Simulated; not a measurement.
Reaction (ligand exchange at the Si–C bond): `[SiH3]SC[SiH2]Cl` + H₂S → `S[SiH2]Cl` + `CS[SiH3]`

Program: an electronic-structure code. Geometries: PBE0-D4/def2-TZVP. ΔE: electronic, gas phase. CCSD(T)/CBS is the MP2 limit (def2-TZVPP, def2-QZVPP) plus CCSD(T) − MP2 in def2-TZVPP, frozen cores. This one scheme is used for every species. Functionals use def2-TZVPP. B3LYP here is the variant with VWN-RPA as its local correlation; programs differ in this. One conformer a species, not always the lowest.

| level | ΔE (kcal/mol) |
| --- | --- |
| B3LYP-D4 | -14.6 |
| ωB97X-V | -15.1 |
| B2PLYP | -16.4 |
| PBE | -17.2 |
| r2SCAN | -16.8 |
| MP2/def2-TZVPP | -15.0 |
| SCS-MP2/def2-TZVPP | -15.2 |
| MP2/def2-QZVPP | -15.2 |

(1) What does CCSD(T)/CBS give? (Best estimate.)

Largest T1 diagnostic among the species: 0.011.

Results:

(1) The program gave: -14.8 kcal/mol. The listed levels differ from it by 0.2, -0.3, -1.6, -2.4, -2.0, -0.2, -0.4, -0.4 kcal/mol.

In def2-TZVPP, CCSD(T) changes the Hartree–Fock value by +3.2 kcal/mol (the triples alone add +0.3 kcal/mol) and MP2 changes it by +2.7 kcal/mol. The D4 term adds +2.7 kcal/mol with B3LYP and +1.6 kcal/mol with PBE0; it sums over pairs of atoms, weighted by their polarisabilities, and B3LYP, whose exchange is more repulsive, gets the larger term.

CCSD(T)/CBS has its own doubt, a few kJ/mol and more with outer-core shells, so smaller differences from it don't rank the levels.

Wall times of runs on species here (3 to 12 atoms): PBE0-D4/def2-TZVPP single point (4 runs), 0.25 to 6 s each; wB97X-V/def2-TZVPP single point (4 runs), 0.45 to 12 s each; PBE0-D4/def2-TZVP relaxation (4 runs), 0.6 to 73 s each; PBE0-D4/def2-TZVP vibrational analysis (3 runs), 2.9 to 44 s each. They ran on 2 to 4 threads of Arm Neoverse V2 or Intel Xeon Platinum 8375C (where recorded). Some hosts were shared, so the times are rough. The program was a development build.
